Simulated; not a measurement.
All-electron atom: Ta2+ in [Xe] 4f14 5d3. Calculated with a radial shooting solver on a logarithmic mesh with Libxc functionals: scalar-relativistic Kohn-Sham, SCAN, spin-polarised, spherical densities, finite nucleus; open shells are filled with parallel spins first (spin-orbit coupling, left out, can overturn this in heavy ions); meta-GGA in the generalised Kohn-Sham scheme; Fermi nuclear charge, rms radius 5.3507 fm.

Radial electron density D(r) = 4 pi r^2 rho(r):

r (bohr),D(r) (e/bohr),spin D(r)
0.003603,43.26,-0.000246
0.004194,51.29,-0.000293
0.004844,59.49,-0.000342
0.005639,68.48,-0.000400
0.006564,77.38,-0.000465
0.007642,85.61,-0.000539
0.008826,92.17,-0.000622
0.01027,97.12,-0.000732
0.01196,99.51,-0.000878
0.01392,99.15,-0.00108
0.01621,96.42,-0.00134
0.01872,92.67,-0.00165
0.02179,89.23,-0.00197
0.02537,88.43,-0.00211
0.02954,92.15,-0.00168
0.03439,101.0,0.0000696
0.03971,112.8,0.00398
0.04623,125.3,0.0120
0.05382,133.1,0.0258
0.06266,132.5,0.0462
0.07294,123.5,0.0725
0.08424,111.6,0.0995
0.09807,103.2,0.123
0.1142,104.5,0.130
0.1329,113.8,0.111
0.1547,121.8,0.0648
0.1787,118.1,0.00802
0.208,100.0,-0.0369
0.2422,76.86,-0.0326
0.2819,62.58,0.0313
0.3282,62.97,0.127
0.3791,70.35,0.191
0.4413,73.43,0.170
0.5137,65.26,0.0611
0.598,49.58,-0.0516
0.6962,34.42,-0.0341
0.8041,24.73,0.165
0.9361,18.89,0.575
1.09,15.15,1.09
1.269,11.76,1.55
1.465,8.499,1.80
1.706,5.443,1.78
1.986,3.206,1.54
2.312,1.768,1.15
2.691,0.9225,0.742
3.108,0.4678,0.423
3.618,0.2051,0.197
4.212,0.07608,0.0751
4.903,0.02262,0.0225
5.708,0.005132,0.00513
6.592,0.0009419,0.000942
7.675,0.0001106,0.000111

D(r) has 4 maxima, at r = 0.0127, 0.0574, 0.160, 0.427 bohr, and minima at 0.0244, 0.104, 0.301 bohr, inside which lie 1.91, 11.06, 29.76 electrons.

The calculation behind this took 0.53 s of wall time on one thread (processor not recorded).
